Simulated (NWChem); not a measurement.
System: AlNH3F3; SMILES of its parts N.[Al]([F])([F])[F]

Program: NWChem. Coordinates come from a PBE-D3(BJ)/def2-SVP optimisation. One conformer.

Diagonal of the polarisability tensor at B3LYP/def2-SVPD, 589 nm: 32.44, 32.44, 34.82 bohr³.

Problem. Find the mean polarisability volume, the molar refraction, and the refractive index that an ideal gas of it would have at 273.15 K and 1 atm.

Solution. 
1. Mean: one third of the trace = 33.24 bohr³ × 0.14818 Å³/bohr³ = 4.92 Å³.
2. Molar refraction (Lorentz-Lorenz): (4π/3) N_A α = 12.4 cm³/mol.
3. Number density p/kT = 2.687 × 10⁻⁵ Å⁻³; n − 1 = 2π N α = 8.31 × 10⁻⁴.
